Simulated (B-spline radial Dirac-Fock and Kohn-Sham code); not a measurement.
Model: a relativistic independent-particle model: LDA orbitals of the hole state, radiative multipoles to third order, Auger rates from the Coulomb interaction with a continuum orbital, Dirac-Fock energies. Program: a radial finite-basis atomic code. Free neutral atoms.

Q: Order these holes by natural width, smallest first.
A. Xe M4 (3d3/2)
B. Co L3 (2p3/2)
C. Ag K (1s)
D. Pa K (1s)
E. Mg L3 (2p3/2)

A: E (0.000147 eV), B (0.483 eV), A (0.637 eV), C (6.60 eV), D (89.0 eV).

Values without a named source are computed, but for edge energies of neutral atoms, which are taken from tables.
